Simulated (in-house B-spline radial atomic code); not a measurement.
Radial electron density of Pa, [Rn] 5f2 6d1 7s2. Computed with a radial B-spline atomic code at the basis-set limit: scalar-relativistic (X2C) LC-wPBE, spin-polarised, spherical fractional occupations, exact exchange averaged over the configuration, Fermi nucleus of rms radius 5.69952 fm.

One-electron X2C: radii and densities carry no picture-change correction, so inner-shell <1/r> comes out high (for 1s by about 2 % at Z = 33, 5 % at 54, 10 % at 75, 30 % at 118) and <r> low.

Columns: r (bohr), 4πr²n(r) (electrons per bohr), bar.

```
 0.00022    5.953 #
0.000279    8.037 ##
0.000353    10.73 ###
0.000447    14.23 ####
0.000567    18.79 #####
0.000718    24.59 ######
 0.00091    31.95 ########
 0.00115       41 ##########
 0.00146    52.25 #############
 0.00185    65.48 ################
 0.00235    80.73 ####################
 0.00298    97.06 ########################
 0.00377    113.2 ############################
 0.00478    127.3 ################################
 0.00606      137 ##################################
 0.00768    139.8 ###################################
 0.00973    134.9 #################################
  0.0123    124.8 ###############################
  0.0156    115.7 #############################
  0.0198    116.8 #############################
  0.0251    133.7 #################################
  0.0318    160.3 ########################################
  0.0403    177.8 ############################################
  0.0511    169.6 ##########################################
  0.0647    146.3 ####################################
   0.082    141.5 ###################################
   0.104    163.3 ########################################
   0.132    166.5 #########################################
   0.167    128.4 ################################
   0.212    102.8 #########################
   0.268    117.9 #############################
    0.34    113.9 ############################
   0.431    72.02 ##################
   0.546    43.48 ###########
   0.691    37.11 #########
   0.876    27.84 #######
    1.11    16.56 ####
    1.41    10.81 ###
    1.78    7.415 ##
    2.26    4.046 #
    2.86     1.97 
    3.63    1.107 
     4.6   0.6419 
    5.83   0.2728 
    7.39  0.07147 
    9.36  0.01065 
    11.9 0.000754 
      15 2.478e-05
```

On this grid the curve has 4 maxima, near 0.00768, 0.0403, 0.132, 0.268 bohr.

The 5f up radial function P(r) = rR(r), positive near the nucleus:

```
r (bohr)          P
  0.0198    0.00119
  0.0318   0.005802
  0.0511      0.025
   0.082    0.08833
   0.132     0.2342
   0.212     0.3935
    0.34      0.282
   0.546    -0.2549
   0.876    -0.7728
    1.41    -0.7845
    2.26    -0.4654
    3.63    -0.1789
    5.83   -0.04283
    9.36  -0.004482
```

Timing: the calculation behind this took 7.2 s on one thread (processor not recorded).
